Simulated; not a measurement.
Rn XI, 76 electrons, occupied as [Kr] 4d10 4f14 5s1 5p6 5d8 6d1 (not the ground configuration). All-electron calculation, Dirac Kohn-Sham, PBEsol, spin-unpolarised, spherical densities, point nucleus; open shells fill j = l - 1/2 first. Program: a radial shooting solver on a logarithmic mesh with Libxc functionals.

Radial electron density D(r) = 4 pi r^2 rho(r):

| r (bohr) | D(r) (e/bohr) |
|---|---|
| 0.0009054 | 14.17 |
| 0.001054 | 17.50 |
| 0.001217 | 21.28 |
| 0.001406 | 25.77 |
| 0.001637 | 31.37 |
| 0.00189 | 37.56 |
| 0.0022 | 45.10 |
| 0.002541 | 53.20 |
| 0.002958 | 62.70 |
| 0.003417 | 72.49 |
| 0.003946 | 82.80 |
| 0.004593 | 93.87 |
| 0.005305 | 104.0 |
| 0.006176 | 113.7 |
| 0.007132 | 121.2 |
| 0.008237 | 126.4 |
| 0.009589 | 128.9 |
| 0.01107 | 128.2 |
| 0.01289 | 124.7 |
| 0.01489 | 120.0 |
| 0.0172 | 115.6 |
| 0.02002 | 113.6 |
| 0.02312 | 116.3 |
| 0.02691 | 124.8 |
| 0.03108 | 137.2 |
| 0.03618 | 151.4 |
| 0.04179 | 161.1 |
| 0.04826 | 163.1 |
| 0.05618 | 155.7 |
| 0.06489 | 143.2 |
| 0.07554 | 132.4 |
| 0.08724 | 131.5 |
| 0.1007 | 140.6 |
| 0.1173 | 152.8 |
| 0.1355 | 154.8 |
| 0.1577 | 139.7 |
| 0.1821 | 115.2 |
| 0.212 | 95.12 |
| 0.2448 | 92.46 |
| 0.2828 | 101.6 |
| 0.3292 | 107.9 |
| 0.3802 | 98.69 |
| 0.4426 | 75.45 |
| 0.5111 | 52.31 |
| 0.5903 | 37.25 |
| 0.6872 | 30.59 |
| 0.7936 | 27.53 |
| 0.9239 | 22.67 |
| 1.067 | 15.99 |
| 1.232 | 9.372 |
| 1.435 | 4.495 |
| 1.657 | 2.158 |
| 1.929 | 1.172 |
| 2.228 | 0.7376 |
| 2.593 | 0.3930 |
| 2.995 | 0.1620 |
| 3.459 | 0.04667 |
| 4.026 | 0.007959 |
| 4.65 | 0.0009116 |

D(r) has 4 maxima, at r = 0.00998, 0.0464, 0.129, 0.327 bohr, and minima at 0.0199, 0.0825, 0.233 bohr, inside which lie 2.04, 11.03, 30.23 electrons.

The calculation behind this took 0.18 s (wall time) on one thread (processor not recorded).
